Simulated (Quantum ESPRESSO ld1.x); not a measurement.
Fm V, 96 electrons, occupied as [Rn] 5f10.

Method: scalar-relativistic Kohn-Sham, PBE, spin-unpolarised, spherical densities, point nucleus; computed with ld1.x of Quantum ESPRESSO 7.5.

Energy parts (Ry):
part                       energy
total                  -69460.719
kinetic                 85374.668
electron-nucleus      -178922.072
Hartree                 25185.074
exchange-correlation    -1098.390

Orbitals (lengths in bohr, moments of r in powers of bohr; <r^-3> diverges for s and p1/2):
orbital  occ.  eigenvalue (Ry)  <r^-3>       <r^4>      <r^2>
1s          2         -10513.5       -   1.227e-07  0.0002038
2s          2         -2034.30       -  0.00001610   0.003013
2p          6         -1631.15   68430  0.00001625   0.002845
3s          2         -529.516       -   0.0005670    0.01936
3p          6         -419.876   17160   0.0007310    0.02161
3d         10         -337.783    1750   0.0005720    0.01815
4s          2         -143.819       -     0.01099    0.08780
4p          6         -108.190    4716     0.01610     0.1054
4d         10         -76.9108   445.4     0.01976     0.1139
4f         14         -45.2815   102.8     0.02006     0.1077
5s          2         -35.7725       -      0.1782     0.3576
5p          6         -24.3513    1221      0.3039     0.4629
5d         10         -13.6152   97.38      0.5760     0.6209
6s          2         -7.75008       -       3.911      1.660
6p          6         -4.96580   206.0       9.319      2.533
5f         10         -3.78762   12.70       2.927      1.247
6d          0         -2.59332   10.00       37.68      4.989
7s          0         -2.52077       -       90.72      8.118
7p          0         -1.85649   43.18       205.3      12.21
6f          0         -1.16363  0.7413       389.3      16.17

The highest occupied level is 5f at -51.533 eV. Summed over all electrons, <r^2> = 44.52 bohr^2, which gives a Langevin (diamagnetic) susceptibility term of -35.3 x 10^-6 cm^3/mol. For comparison, the ionisation energy in NIST's Atomic Spectra Database is 55 eV (theoretical). In exact Kohn-Sham theory the highest level is minus the ionisation energy, but local and semilocal functionals leave it too shallow, through self-interaction and a potential that decays too fast; potentials with the right tail come closer.

Beside tabulated values, note that spin-unpolarised runs miss the spin-polarisation part of the exchange energy of open shells, and scalar-relativistic runs lack spin-orbit coupling.

The calculation behind this took 1.1 s of wall time on one thread (processor not recorded).
